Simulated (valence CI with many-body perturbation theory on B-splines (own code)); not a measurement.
Lv¹⁰¹⁺: calculated level list

Method: relativistic CI+MBPT: five valence electrons over a frozen Dirac-Fock core [Ne], radial functions for each j: 11 s, 11 p, 10 d, 8 f, 5 g, 2 h, with the one-electron correlation potential Σ1 (screened to all orders), the two-electron term Σ2, the three-electron term Σ3, Breit, model QED; selected single and double excitations, second order for the rest, scaled by the run's own slope (own B-spline code, finite nucleus).

No measured spectrum was set against this ion. As an estimate, large intervals hold to a few tenths of a per cent, small ones and those within an open d or f shell to about a per cent. Among the levels kept, up to 4100 cm⁻¹ of a level comes from second order outside the variational space, and about a tenth of that is noise between levels of different J, which matters for small intervals. The start configuration was taken from a lighter ion of the sequence.

Levels 181 to 195 of 195, with energies above the lowest level, (3s^2 3p1/2^2 3p3/2) J=3/2. "Leading %" is the weight of the configuration and term that name the level; weights of strongly mixed levels are sums over their largest components and can fall short, so below about 35 % the name and the second component can differ from the true leading terms, or belong to a minority configuration. In the jj column 3d3/2^4 stands for four electrons in 3d with j = 3/2. Lifetimes count E1, E2, E3, M1 and M2 decay at the calculated energies, and are blank where another channel may lead or the interval is too uncertain; long ones can be off by a factor of two.

```tsv
No.	Configuration	Term	J	E (eV)	Leading %	Second component	Lifetime	g	Leading jj
181	3s2.3p.3d2	2G°	9/2	8880.0	62	17 % 3s2.3p.3d2 2H°	3.05 fs	1.060	3s^2 3p3/2 3d3/2 3d5/2 (88 %)
182	3s2.3p.3d2	4D°	5/2	8886.4	32	20 % 3s2.3p.3d2 2D°	2.32 fs	1.171	3s^2 3p3/2 3d3/2 3d5/2 (75 %)
183	3s2.3p.3d2	2D°	3/2	8893.7	49	12 % 3s2.3p.3d2 4F°	3.37 fs	0.939	3s^2 3p3/2 3d3/2 3d5/2 (90 %)
184	3s2.3p.3d2	4S°	3/2	8899.2	27	12 % 3s2.3p.3d2 2P°	2.00 fs	1.350	3s^2 3p3/2 3d3/2 3d5/2 (71 %)
185	3s2.3p.3d2	2P°	1/2	8905.9	69	20 % 3s2.3p.3d2 4D°	4.01 fs	0.614	3s^2 3p3/2 3d3/2 3d5/2 (95 %)
186	3s2.3p.3d2	2F°	5/2	8908.5	67	12 % 3s2.3p.3d2 2D°	2.78 fs	0.901	3s^2 3p3/2 3d3/2 3d5/2 (84 %)
187	3s.3p.3d3	4F°	3/2	8919.3	22	18 % 3s.3p.3d3 6G°	4.57 fs	0.681	3s 3p1/2 3d3/2^3 (69 %)
188	3p3.3d2	2D°	3/2	8928.3	17	12 % 3p3.3d2 2P°	3.97 fs	1.118	3p1/2^2 3p3/2 3d3/2^2 (86 %)
189	3s.3p.3d3	2F°	5/2	8945.4	19	14 % 3s.3p.3d3 4F°	3.33 fs	0.981	3s 3p1/2 3d3/2^3 (87 %)
190	3s.3p.3d3	4D°	1/2	9002.7	41	17 % 3s.3p.3d3 6F°	1.76 fs	0.337	3s 3p1/2 3d3/2^3 (91 %)
191	3s.3p.3d3	4D°	3/2	9011.3	20	12 % 3s.3p.3d3 2P°	1.74 fs	1.203	3s 3p1/2 3d3/2^3 (88 %)
192	3s.3p2.3d2	6G	9/2	9041.6	35	10 % 3s.3p2.3d2 4F	60.4 fs	1.218	3s 3p1/2 3p3/2 3d3/2 3d5/2 (90 %)
193	3s.3p2.3d2	6D	7/2	9046.0	29	19 % 3s.3p2.3d2 6G	57.9 fs	1.305	3s 3p1/2 3p3/2 3d3/2 3d5/2 (91 %)
194	3s.3p2.3d2	6D	5/2	9061.0	43	21 % 3s.3p2.3d2 6S	248 fs	1.590	3s 3p1/2 3p3/2 3d3/2 3d5/2 (98 %)
195	3s.3p2.3d2	4H	11/2	9067.0	49	26 % 3s.3p2.3d2 6G	340 fs	1.161	3s 3p1/2 3p3/2 3d3/2 3d5/2 (100 %)
```

Run time: the calculation behind this took 2.7 min (wall time) on one thread of Arm Neoverse V2. The host was shared, so the time is rough.
